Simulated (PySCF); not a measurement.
**Electric field gradients and quadrupole coupling constants**

C6H12N2.
Geometry (GFN2-xTB, Å), atoms numbered from 1 in this order:
```xyz
20
C6H12N2 angstrom
C      3.9849   -0.4435    0.0893
C      2.6561   -0.3660    0.1233
C      1.8905    0.4096   -0.8243
N      0.6227    0.5626   -0.9141
N     -0.2524   -0.0574   -0.1384
C     -1.6165    0.4379   -0.1344
C     -2.1188    0.5264   -1.5724
C     -2.4728   -0.5068    0.7009
H      4.5445   -1.0208    0.8052
H      4.5547    0.0724   -0.6659
H      2.1147   -0.9051    0.8919
H      2.4517    0.9519   -1.5744
H      0.0547   -0.5147    0.7172
H     -1.6492    1.4463    0.3130
H     -1.4416    1.1445   -2.1540
H     -2.1508   -0.4654   -2.0162
H     -3.1140    0.9611   -1.5983
H     -3.5035   -0.1631    0.7131
H     -2.1152   -0.5507    1.7282
H     -2.4448   -1.5087    0.2782
```

Field gradients from the PBE0/pcSseg-1 density (PySCF, non-relativistic), principal values in atomic units, ordered |Vxx| ≤ |Vyy| ≤ |Vzz|:

```csv
atom,Vxx,Vyy,Vzz
N4,0.5884,0.6878,-1.2763
N5,0.4414,0.8097,-1.2511
```

**Question.** Find the asymmetry η = (Vxx − Vyy)/Vzz and the couplings χ = eQV/h (234.96 MHz × Q in barn × V in au), with Q(14N) = 0.02044 b.

**Answer.** 
```json
{"atom": "N4", "environment": "C=N nitrogen", "nucleus": "14N", "η": "0.08", "χzz (MHz)": "-6.13", "χxx (MHz)": "2.83", "χyy (MHz)": "3.30"}
{"atom": "N5", "environment": "nitrogen bonded to C, N and H", "nucleus": "14N", "η": "0.29", "χzz (MHz)": "-6.01", "χxx (MHz)": "2.12", "χyy (MHz)": "3.89"}
```

The tensor is traceless: Vxx + Vyy + Vzz = 0.

**Question.** What is Vzz at N5 in SI units (1 au = 9.71736 × 10²¹ V/m²)?

**Answer.** -1.2511 au = -12.157 × 10²¹ V/m².

Were the hydrogens deuterons (Q(2H) = 0.00286 b), χzz would run from 186 kHz (H14) to 257 kHz (H13).

One conformer (not necessarily the lowest) at the GFN2-xTB geometry, without solvent, vibrations or thermal averaging. GFN2-xTB bond lengths can be off by several hundredths of an ångström, more for odd bonds, and the gradients follow them. With so small a basis the couplings can be 20 % off.

The run behind these numbers computed NMR shieldings as well. On one thread, Arm Neoverse V2 (aarch64), no GPU (shared host), this took 31 s wall (with the writing of density and orbital grids) and 0.82 GiB of memory at its peak.
